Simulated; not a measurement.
Values are calculated unless marked as measured or tabulated.
Exchange energies: the exact (Fock) value of the Kohn-Sham orbitals and density-functional approximations, in hartree. Species: Ca+ [Ar] 4s1; Rh4+ [Kr] 4d5; Gd54+ [Ne]; Se4+ [Ar] 3d10 4s2; Mt4+ [Rn] 5f14 6d5. Code: a radial shooting solver on a logarithmic mesh with Libxc functionals. Model: non-relativistic Kohn-Sham, r2SCAN, spin-polarised, spherical densities, point nucleus; meta-GGA in the generalised Kohn-Sham scheme. Every spin shell is full or empty, so the densities are truly spherical. Functionals are evaluated on that one density, not self-consistently.

functional       Ca+      Rh4+     Gd54+      Se4+      Mt4+
exact       -35.0988  -132.667  -106.692  -84.1241  -568.800
LDA          -32.495   -125.81   -98.048   -79.377   -549.80
PBEsol       -33.939   -129.45   -102.65   -82.015   -559.59
PW91         -35.057   -132.57   -106.01   -84.210   -568.78
AM05         -32.792   -126.32   -99.221   -79.796   -550.66
SOGGA        -33.927   -129.43   -102.58   -81.999   -559.56
EV93         -35.397   -132.33   -107.34   -84.294   -565.34
revTPSS      -34.897   -131.42   -105.66   -83.522   -563.64
r2SCAN       -35.096   -132.53   -106.63   -84.148   -567.29
MS2          -35.096   -131.90   -106.30   -83.836   -564.75
MVS          -35.033   -132.73   -106.35   -84.187   -568.92

Timing: 5 timed runs behind this needed 0.08 to 0.34 s of wall time each (median 0.19 s), on one thread (processor not recorded).
